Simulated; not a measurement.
Tl2+, 79 electrons, occupied as [Xe] 4f14 5d10 6s1 (the NIST ground configuration).

Method: scalar-relativistic Kohn-Sham, r2SCAN, spin-polarised, spherical densities, finite nucleus; open shells are filled with parallel spins first (spin-orbit coupling, left out, can overturn this in heavy ions); meta-GGA in the generalised Kohn-Sham scheme; Fermi nuclear charge, rms radius 5.4759 fm; computed with a radial shooting solver on a logarithmic mesh with Libxc functionals.

Energy parts (eV):
total: -550815.99
kinetic: 620051.42
electron-nucleus: -1371985.68
Hartree: 211416.87
exchange-correlation: -10298.59

Orbitals (lengths in bohr, moments of r in powers of bohr; <r^-3> diverges for s and p1/2; r(max) is where P^2 peaks; r(90%) holds 90 % of the orbital's charge):
orbital  occ.  eigenvalue (eV)  r(90%)   r(max)  <r^-3>      <r>
1s up       1        -85704.83  0.0299  0.01003       -  0.01632
1s down     1        -85704.80  0.0299  0.01003       -  0.01632
2s up       1        -15304.28   0.107  0.05812       -  0.06875
2s down     1        -15304.28   0.107  0.05812       -  0.06875
2p up       3        -13165.96   0.102  0.04832   28150  0.06235
2p down     3        -13165.96   0.102  0.04832   28150  0.06235
3s up       1        -3678.234   0.260   0.1638       -   0.1774
3s down     1        -3678.219   0.260   0.1638       -   0.1774
3p up       3        -3060.098   0.268   0.1637    6517   0.1792
3p down     3        -3060.084   0.268   0.1637    6517   0.1792
3d up       5        -2417.555   0.252   0.1335   794.8   0.1625
3d down     5        -2417.546   0.252   0.1335   794.8   0.1625
4s up       1        -841.7006   0.561   0.3689       -   0.3916
4s down     1        -841.6660   0.561   0.3689       -   0.3916
4p up       3        -638.2142   0.604   0.3888    1586   0.4172
4p down     3        -638.1742   0.604   0.3888    1586   0.4172
4d up       5        -398.2280   0.654   0.3954   170.9   0.4396
4d down     5        -398.1812   0.654   0.3954   170.9   0.4396
4f up       7        -133.1801   0.745   0.3590   34.09   0.4677
4f down     7        -133.1320   0.745   0.3590   34.10   0.4677
5s up       1        -151.4079    1.26   0.8090       -   0.8806
5s down     1        -151.3657    1.26   0.8093       -   0.8805
5p up       3         -96.0143    1.46   0.9049   281.3    1.010
5p down     3         -95.9579    1.46   0.9051   281.7    1.008
5d up       5         -33.8290    2.08    1.113   18.54    1.366
5d down     5         -33.3879    2.04    1.109   19.01    1.347
6s up       1         -26.0919    3.25    1.997       -    2.252
6s down     0         -24.2781    3.28    1.989       -    2.262

The highest occupied level is 6s up at -26.092 eV. The spin density at the nucleus is 265.5 e/bohr^3 (1s 1.2, 2s 0.7, 3s 0.3, 4s -0.1, 5s 2.1, 6s 261.3). Summed over all electrons, <r^2> = 43.82 bohr^2, which gives a Langevin (diamagnetic) susceptibility term of -34.7 x 10^-6 cm^3/mol.

Time and hardware: the calculation behind this took 0.23 s on one thread (processor not recorded).
